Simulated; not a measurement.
The inner images of a band of CH5BO + FH (10 atoms, charge 0, multiplicity 1) are given out of order.

These are results of an electronic-structure code, RKS PBE/def2-SVP, not measurements.

First end point:

```xyz
10
Properties=species:S:1:pos:R:3
B -0.069 -0.494 -0.017
O -0.465 0.203 1.107
H -1.250 -0.168 1.549
C 1.180 0.014 -0.803
H 1.951 -0.786 -0.853
H 0.907 0.223 -1.861
H 1.617 0.924 -0.346
H -0.725 -1.477 -0.330
F 1.086 2.297 1.537
H 0.457 1.586 1.504
```

Last end point:

```xyz
10
Properties=species:S:1:pos:R:3
B -0.040 0.410 -0.111
O 0.173 -0.012 1.654
H -0.702 -0.379 1.891
C 1.351 0.046 -0.779
H 1.606 -1.028 -0.676
H 1.301 0.261 -1.869
H 2.192 0.645 -0.370
H -1.038 -0.281 -0.335
F -0.320 1.763 0.057
H 0.167 0.897 2.025
```

Question: Put them in order from the first end to the last, with their energies above the first end.
A.
```xyz
10
Properties=species:S:1:pos:R:3
B -0.015 0.316 -0.041
O 0.185 0.066 1.654
H -0.620 -0.391 1.971
C 1.365 0.017 -0.753
H 1.612 -1.062 -0.820
H 1.301 0.401 -1.793
H 2.214 0.537 -0.260
H -1.028 -0.327 -0.314
F -0.293 1.719 0.155
H -0.033 1.045 1.689
```
B.
```xyz
10
Properties=species:S:1:pos:R:3
B 0.058 -0.138 0.118
O 0.168 -0.140 1.519
H -0.671 -0.405 1.940
C 1.377 -0.039 -0.712
H 1.712 -1.090 -0.869
H 1.236 0.399 -1.720
H 2.200 0.489 -0.190
H -1.031 -0.406 -0.361
F -0.301 2.120 0.522
H -0.059 1.533 1.240
```
C.
```xyz
10
Properties=species:S:1:pos:R:3
B 0.005 -0.385 0.074
O -0.060 -0.072 1.421
H -0.909 -0.334 1.823
C 1.312 -0.064 -0.715
H 1.792 -1.024 -1.013
H 1.075 0.455 -1.667
H 2.042 0.543 -0.147
H -0.964 -0.936 -0.428
F 0.194 2.486 0.844
H 0.202 1.653 1.296
```
D.
```xyz
10
Properties=species:S:1:pos:R:3
B 0.053 -0.308 0.114
O 0.074 -0.107 1.486
H -0.778 -0.344 1.896
C 1.365 -0.084 -0.702
H 1.746 -1.082 -1.019
H 1.166 0.472 -1.641
H 2.169 0.426 -0.136
H -0.987 -0.708 -0.386
F -0.169 2.392 0.654
H 0.048 1.664 1.221
```
E.
```xyz
10
Properties=species:S:1:pos:R:3
B -0.065 -0.471 -0.008
O -0.335 0.087 1.225
H -1.150 -0.248 1.641
C 1.219 -0.015 -0.770
H 1.892 -0.887 -0.923
H 0.956 0.334 -1.792
H 1.759 0.795 -0.242
H -0.847 -1.311 -0.430
F 0.854 2.432 1.325
H 0.406 1.605 1.459
```
F.
```xyz
10
Properties=species:S:1:pos:R:3
B 0.025 0.121 0.077
O 0.177 0.005 1.585
H -0.620 -0.405 1.969
C 1.372 0.008 -0.726
H 1.656 -1.063 -0.815
H 1.272 0.399 -1.759
H 2.214 0.535 -0.231
H -1.032 -0.327 -0.336
F -0.282 1.792 0.383
H -0.093 1.257 1.341
```
G.
```xyz
10
Properties=species:S:1:pos:R:3
B -0.039 -0.436 0.027
O -0.206 -0.005 1.329
H -1.043 -0.300 1.731
C 1.263 -0.041 -0.737
H 1.831 -0.963 -0.993
H 1.008 0.425 -1.713
H 1.911 0.655 -0.172
H -0.920 -1.132 -0.456
F 0.560 2.494 1.084
H 0.323 1.626 1.387
```

Answer: E (+0.4 kcal/mol), G (+1.2 kcal/mol), C (+1.8 kcal/mol), D (+2.0 kcal/mol), B (+3.6 kcal/mol), F (+10.2 kcal/mol), A (-2.1 kcal/mol).

The run took 2.6 min on 2 threads of Intel(R) Xeon(R) Platinum 8259CL CPU @ 2.50GHz (Skylake/Cascade Lake), with other jobs on the host, peak memory 0.14 GiB.
